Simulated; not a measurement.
Reactions of C3H4O (`C#CCO`).

Calculated with an electronic-structure code (gas phase, PBE0-D4/def2-TZVP geometries, no zero-point term in ΔE). CCSD(T)/CBS adds triple-zeta CCSD(T) − MP2 to the extrapolated MP2 energy (def2 sets, frozen cores). Small cases extrapolate CCSD(T) itself. Functionals use def2-TZVPP. For Se outer-core shells are correlated without core-valence functions, which leaves a few kJ/mol of doubt a bond. Scalar relativity is left out up to krypton. Each species was taken in one conformer, which may not be the lowest.

```json
{"reaction": "`C#CCO` + `O=CCO` → `O=CCOCO` + `C#C`", "r2SCAN-D4 (kcal/mol)": "6.9", "PBE-D4 (kcal/mol)": "8.1", "ωB97M-V (kcal/mol)": "5.7", "B2PLYP (kcal/mol)": "6.4", "CCSD(T)/CBS(def2) (kcal/mol)": "5.9"}
{"reaction": "`C#CCO` + `O=CO` → `C#COC=O` + CH₃OH", "r2SCAN-D4 (kcal/mol)": "23.7", "PBE-D4 (kcal/mol)": "22.9", "ωB97M-V (kcal/mol)": "24.5", "B2PLYP (kcal/mol)": "23.9", "CCSD(T)/CBS(def2) (kcal/mol)": "25.0"}
{"reaction": "`C#CCO` + `NBCl` → `OCNBCl` + `C#C`", "r2SCAN-D4 (kcal/mol)": "7.6", "PBE-D4 (kcal/mol)": "7.8", "ωB97M-V (kcal/mol)": "6.6", "B2PLYP (kcal/mol)": "7.2", "CCSD(T)/CBS(def2) (kcal/mol)": "6.0"}
{"reaction": "`C#CCO` + `[SiH3][SeH]` → `C#C[Se][SiH3]` + CH₃OH", "r2SCAN-D4 (kcal/mol)": "4.9", "PBE-D4 (kcal/mol)": "4.1", "ωB97M-V (kcal/mol)": "5.2", "B2PLYP (kcal/mol)": "4.2", "CCSD(T)/CBS(def2) (kcal/mol)": "4.3"}
{"reaction": "`C#CCO` + CH₃NH₂ → `C#CCCN` + H₂O", "r2SCAN-D4 (kcal/mol)": "-14.4", "PBE-D4 (kcal/mol)": "-14.1", "ωB97M-V (kcal/mol)": "-14.9", "B2PLYP (kcal/mol)": "-14.1", "CCSD(T)/CBS(def2) (kcal/mol)": "-16.8"}
```

Largest T1 diagnostic: 0.016, for `O=CO`.

Extrapolated directly: `C#CCO` + `O=CO` → `C#COC=O` + CH₃OH.

Wall times of runs on species here (3 to 12 atoms): PBE-D4/def2-TZVPP single point (14 runs), 0.25 to 4 s each; r2SCAN-D4/def2-TZVPP single point (14 runs), 0.45 to 6.5 s each; PBE0-D4/def2-TZVP relaxation (14 runs), 0.8 to 49 s each; PBE0-D4/def2-TZVP vibrational analysis (10 runs), 0.8 s to 2.3 min each. They ran on 2 to 4 threads of various AMD EPYC and Arm Neoverse processors (where recorded). Some hosts were shared, so the times are rough. The program was a development build.
